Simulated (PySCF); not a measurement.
Related species of one series. Method: core-valence-separated Tamm–Dancoff BHandHLYP/aug-pcX-1 (pcseg-1 on H) in PySCF, non-relativistic, gas phase, PBE0-D3(BJ)/def2-SVP geometry. No shift to experiment was applied. One conformer each. Roots within 0.03 eV on the same or equivalent atoms are summed; «strongest» means within the roots computed.

Question: Order them by the first intense line (a tenth or more of the edge's strongest) of the carbon K edge, lowest first.
A. `[BH2:1][CH:2]=[CH2:3]`
B. `[CH2:1]=[CH:2][CH2:3][C:4]([F:5])([F:6])[F:7]`
C. `[CH2:1]=[CH:2][C:3]([F:4])=[C:5]([F:6])[F:7]`
D. `[CH2:1]=[CH:2][O:3][CH:4]([F:5])[F:6]`

Answer: A (281.55 eV), C (282.27 eV), B (282.54 eV), D (282.94 eV).

| SMILES | E (eV) | f | core hole on | site | polarised | strongest line (eV) | its f |
| --- | --- | --- | --- | --- | --- | --- | --- |
| BC=C | 281.55 | 0.064 | C3 | terminal =CH2 carbon | out of plane (1s→π*) | 281.55 | 0.064 |
| C=CC(F)=C(F)F | 282.27 | 0.060 | C1 | terminal =CH2 carbon | out of plane (1s→π*) | 286.98 | 0.074 |
| C=CCC(F)(F)F | 282.54 | 0.060 | C1 | terminal =CH2 carbon | normal to the local trigonal plane (1s→π*) | 282.77 | 0.063 |
| C=COC(F)F | 282.94 | 0.056 | C1 | terminal =CH2 carbon | normal to the local trigonal plane (1s→π*) | 284.41 | 0.071 |

The range is 1.39 eV.

Question: Order them by the first intense line (a tenth or more of the edge's strongest) of the fluorine K edge, lowest first.
A. `[CH2:1]=[CH:2][CH2:3][C:4]([F:5])([F:6])[F:7]`
B. `[CH2:1]=[CH:2][C:3]([F:4])=[C:5]([F:6])[F:7]`
C. `[CH2:1]=[CH:2][O:3][CH:4]([F:5])[F:6]`

Answer: B (685.90 eV), C (686.90 eV), A (687.30 eV).

| SMILES | E (eV) | f | core hole on | site | polarised | strongest line (eV) | its f |
| --- | --- | --- | --- | --- | --- | --- | --- |
| C=CC(F)=C(F)F | 685.90 | 0.029 | F4 | vinyl fluorine | in plane | 685.90 | 0.029 |
| C=COC(F)F | 686.90 | 0.023 | F6 | fluorine of a CF2 group | – | 686.90 | 0.023 |
| C=CCC(F)(F)F | 687.30 | 0.020 | F6 | fluorine of a CF3 group | – | 687.95 | 0.024 |

The range is 1.40 eV.

Run times: 4 timed runs behind this (inputs of 8 to 12 atoms) needed 5.1 to 30 s of wall time each, on one thread of Arm Neoverse V1 or Arm Neoverse V2 (where recorded). Some hosts were shared with other jobs, which can slow a run.
